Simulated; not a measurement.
Values are calculated unless marked as measured or tabulated.
All-electron atom: P2+ in [Ne] 3s2 3p1. Code: a radial shooting solver on a logarithmic mesh with Libxc functionals. Model: non-relativistic Kohn-Sham, LDA (Slater exchange, Perdew-Wang correlation), spin-polarised, spherical densities, point nucleus; open shells are filled with parallel spins first.

Normalised radial functions P(r) = r R(r), r in bohr:

r,3s down
0.005533,0.0515
0.00709,0.0645
0.009086,0.0801
0.01174,0.0993
0.01504,0.1208
0.01927,0.1447
0.0249,0.1706
0.0319,0.1945
0.04088,0.2133
0.05281,0.2213
0.06768,0.2101
0.08672,0.1716
0.112,0.0954
0.1436,-0.0156
0.184,-0.1541
0.2376,-0.2988
0.3045,-0.3973
0.3902,-0.4042
0.5041,-0.2751
0.646,-0.0169
0.8278,0.3197
1.069,0.6430
1.37,0.8201
1.756,0.7984
2.268,0.5974
2.907,0.3419
3.725,0.1420
4.811,0.0380
6.166,0.0064
7.901,0.0006

3s down: eigenvalue -33.237 eV, 2 radial nodes at r = 0.139, 0.655 bohr, <r> = 1.75 bohr, 90 % of the charge inside 2.62 bohr.

The calculation behind this took 0.15 s of wall time on one thread of Arm Neoverse N1. The host was shared with other jobs, which can slow a run.
